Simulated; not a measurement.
Program: an electronic-structure code.

Input:

```yaml
crystal:
  periodic: [false, false, false]
  atoms:
    - { symbol: B, position_ang: [-1.265284, 0.652973, 0.560308] }
    - { symbol: Si, position_ang: [0.215973, -0.607454, 0.789832] }
    - { symbol: S, position_ang: [0.927804, -1.471211, -1.056686] }
    - { symbol: C, position_ang: [1.170414, 0.008253, -1.877796] }
    - { symbol: "N", position_ang: [1.351049, 1.022101, -2.48597] }
    - { symbol: H, position_ang: [-1.759093, 0.861207, -0.483201] }
    - { symbol: H, position_ang: [-1.692935, 1.218987, 1.495445] }
    - { symbol: H, position_ang: [-0.196133, -1.748252, 1.579068] }
    - { symbol: H, position_ang: [1.336705, 0.017197, 1.4619] }
magnetization:
  spin_polarized: true
  initial_magnetization: 1
basis:
  gaussian: { orbitals: STO-3G }
hamiltonian:
  xc: pbe0
  dispersion: d4
md:
  timestep: 1.0
  n_steps: 25
  ensemble: nvt_langevin
  temperature: 400.0
  initial_velocities: maxwell_boltzmann
  seed: 715636
  friction: 0.005
```

Launched with:

```bash
$ dft run input.yaml --threads 1 --pin off --max-ram 2048MiB --backend cpu --events-out ev --progress --plain --runs-dir out
```

Problem. What does the program answer?

Solution. The input was rejected before any iteration.

```
Error: a molecule whose nuclei and cores have a total charge of 52 cannot have a net charge of 0 together with 1 unpaired electrons
```

The PBE0-D4/STO-3G dynamics run behind this (9 atoms in its input) lasted 0.02 s of wall time on one thread of Arm Neoverse V2. The host was shared, so the time is rough. The program was a development build.
